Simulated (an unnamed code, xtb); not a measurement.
CH4BrGaSi: which of two structures lies lower

We compare I, `[Ga][CH2][SiH2]Br`, a singlet, with II, a singlet given by its coordinates. Both are isolated molecules in the gas phase, relaxed with BLYP-D3(BJ)/def2-SVP; the shapes shown needn't be the lowest conformers.

I (Å):

```xyz
8

C    -0.9710    2.7151    1.2430
Br   -3.7727    1.7909   -0.3610
Ga   -1.4812    4.1298   -0.3180
Si   -2.0553    1.2238    1.1269
H    -2.7961    0.8024    2.3594
H    -1.1285    3.2655    2.1963
H     0.1066    2.4598    1.1558
H    -1.4007    0.0367    0.4913
```

II (Å):

```json
{"atom": "C", "x (Å)": "-0.9224", "y (Å)": "0.1641", "z (Å)": "0.0729"}
{"atom": "Br", "x (Å)": "-0.4513", "y (Å)": "3.2714", "z (Å)": "1.4372"}
{"atom": "Ga", "x (Å)": "1.6540", "y (Å)": "1.7717", "z (Å)": "2.8481"}
{"atom": "Si", "x (Å)": "0.5716", "y (Å)": "1.2940", "z (Å)": "0.4646"}
{"atom": "H", "x (Å)": "-1.6597", "y (Å)": "0.6702", "z (Å)": "-0.5818"}
{"atom": "H", "x (Å)": "-0.5578", "y (Å)": "-0.7447", "z (Å)": "-0.4524"}
{"atom": "H", "x (Å)": "-1.4337", "y (Å)": "-0.1586", "z (Å)": "1.0013"}
{"atom": "H", "x (Å)": "1.0393", "y (Å)": "1.8516", "z (Å)": "-0.8652"}
```

Close contacts (Å): C1–Si4 1.91, Br2–Ga3 2.94, Br2–Si4 2.43, Ga3–Si4 2.66, C1–H5 1.11, C1–H6 1.11, C1–H7 1.11, Si4–H8 1.52.

Task: Estimate E(II) − E(I) at the level CCSD(T)/def2-SVP + ΔMP2/def2-TZVPP.

Result: Too close to call at this level: CCSD(T)/def2-SVP + ΔMP2/def2-TZVPP gives E(II) − E(I) = +3.55 kJ/mol.

How the difference moves with the method:

| level | geometry | E(II) − E(I) (kJ/mol) | departure from the last row (kJ/mol) | job, with rough time for the two |
| --- | --- | --- | --- | --- |
| BLYP-D3(BJ)/def2-SVP | BLYP-D3(BJ)/def2-SVP | −13.38 | −16.92 | optimisation, 52 s |
| HF/def2-SVP | BLYP-D3(BJ)/def2-SVP | +6.35 | +2.80 | part of the CCSD(T) run |
| MP2/def2-SVP | BLYP-D3(BJ)/def2-SVP | +6.85 | +3.30 | part of the CCSD(T) run |
| CCSD(T)/def2-SVP | BLYP-D3(BJ)/def2-SVP | −0.73 | −4.28 | single point |
| CCSD(T)/def2-SVP + ΔMP2/def2-TZVPP | BLYP-D3(BJ)/def2-SVP | +3.55 |  | single point, 56 s |

The largest departure from CCSD(T)/def2-SVP + ΔMP2/def2-TZVPP is that of BLYP-D3(BJ)/def2-SVP, 16.92 kJ/mol. Levels run at GFN2-xTB geometries aren't shown. The last row adds to CCSD(T) the change of the MP2 difference between the two basis sets, here +4.28 kJ/mol.

With harmonic frequencies from BLYP-D3(BJ)/def2-SVP (ideal gas, rigid rotor, one conformer each, 298.15 K, 1 atm): on the last row, ΔE + ΔZPE = +10.31 kJ/mol. A mode under 50 cm⁻¹ makes harmonic enthalpies and free energies unreliable, so none is given.

The correlated steps freeze 24 core orbitals; the filled d shell of Br and Ga is correlated, in a basis made for valence electrons. Codes used: unnamed code; the last row on 2 threads of AMD EPYC 7R43 64-Core Processor (Zen 3) on a shared host.
